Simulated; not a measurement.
Task: The table gives one normalised radial function P(r) = r R(r) of Mc in [Rn] 5f14 6d10 7s2 7p3 (r in bohr). Method: scalar-relativistic Kohn-Sham, exchange-only LDA, spin-polarised, spherical densities, finite nucleus; open shells are filled with parallel spins first (spin-orbit coupling, left out, can overturn this in heavy ions); Fermi nuclear charge, rms radius 6.1 fm (estimated from 0.836 A^(1/3) + 0.57 fm); computed with a radial shooting solver on a logarithmic mesh with Libxc functionals.

r         P
0.001349   0.0001
0.001583   0.0001
0.001873   0.0002
0.002198   0.0003
0.002579   0.0004
0.003027   0.0006
0.003552   0.0010
0.004168   0.0014
0.004931   0.0022
0.005787   0.0033
0.006791   0.0049
0.007969   0.0072
0.009352   0.0107
0.01097    0.0156
0.01298    0.0229
0.01523    0.0328
0.01788    0.0463
0.02098    0.0643
0.02462    0.0875
0.02912    0.1178
0.03418    0.1517
0.04011    0.1882
0.04707    0.2230
0.05523    0.2487
0.06481    0.2558
0.07667    0.2312
0.08998    0.1680
0.1056     0.0637
0.1239    -0.0713
0.1454    -0.2108
0.1706    -0.3151
0.2019    -0.3390
0.2369    -0.2504
0.278     -0.0581
0.3262     0.1883
0.3828     0.4043
0.4528     0.5000
0.5314     0.4094
0.6236     0.1508
0.7318    -0.2065
0.8588    -0.5631
1.008     -0.8292
1.192     -0.9568
1.399     -0.9327
1.642     -0.8033
1.927     -0.6205
2.261     -0.4322
2.653     -0.2714
3.139     -0.1482
3.683     -0.0740
4.322     -0.0325
5.072     -0.0124
5.952     -0.0040
6.985     -0.0011
8.263     -0.0002
9.697     0.0000
11.38     0.0000

Which n and l does it have? It may be an empty orbital.

Result: n = 6, l = 2: the number of nodes gives n - l - 1 = 3, the rise at small r (about r^(l+1), flatter next to the nucleus through relativity) gives l, and the extent must fit the shell. The curve is that of 6d down; the table hardly tells the two spins apart. 6d down: eigenvalue -20.182 eV, 3 radial nodes at r = 0.114, 0.289, 0.669 bohr, <r> = 1.46 bohr, 90 % of the charge inside 2.15 bohr.

Run time: the calculation behind this took 0.61 s of wall time on one thread (processor not recorded).
